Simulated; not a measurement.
Species: Er3+. Configuration: [Xe] 4f11. Method: Dirac Kohn-Sham, HCTH/407, spin-unpolarised, spherical densities, point nucleus; open shells fill j = l - 1/2 first; computed with a radial shooting solver on a logarithmic mesh with Libxc functionals.

Radial electron density D(r) = 4 pi r^2 rho(r):

```
   r/bohr * D(r) (the largest magnitude, 121, reaches the edge; | marks zero)
 0.003178 |             *
  0.00367 |               *
 0.004239 |                  *
 0.004895 |                      *
 0.005653 |                         *
 0.006529 |                             *
 0.007601 |                                 *
 0.008778 |                                    *
  0.01014 |                                       *
  0.01171 |                                         *
  0.01352 |                                          *
  0.01562 |                                          *
  0.01803 |                                        *
  0.02099 |                                       *
  0.02425 |                                     *
    0.028 |                                     *
  0.03234 |                                      *
  0.03735 |                                         *
  0.04313 |                                              *
  0.05021 |                                                   *
  0.05799 |                                                      *
  0.06697 |                                                      *
  0.07734 |                                                   *
  0.08932 |                                              *
   0.1032 |                                          *
   0.1201 |                                         *
   0.1387 |                                            *
   0.1602 |                                                *
    0.185 |                                                *
   0.2136 |                                           *
   0.2467 |                                  *
   0.2872 |                         *
   0.3317 |                      *
   0.3831 |                       *
   0.4424 |                          *
   0.5109 |                          *
   0.5901 |                      *
   0.6815 |                *
   0.7933 |           *
   0.9162 |        *
    1.058 |      *
    1.222 |     *
    1.411 |   *
     1.63 |  *
    1.897 | *
    2.191 |*
    2.531 *
    2.923 *
    3.375 *
    3.898 *
    4.538 *
    5.241 *
```

D(r) has 4 maxima, at r = 0.0141, 0.0628, 0.175, 0.475 bohr, and minima at 0.0273, 0.114, 0.337 bohr, inside which lie 2.02, 11.19, 29.61 electrons.

Run time: the calculation behind this took 0.23 s of wall time on one thread (processor not recorded).
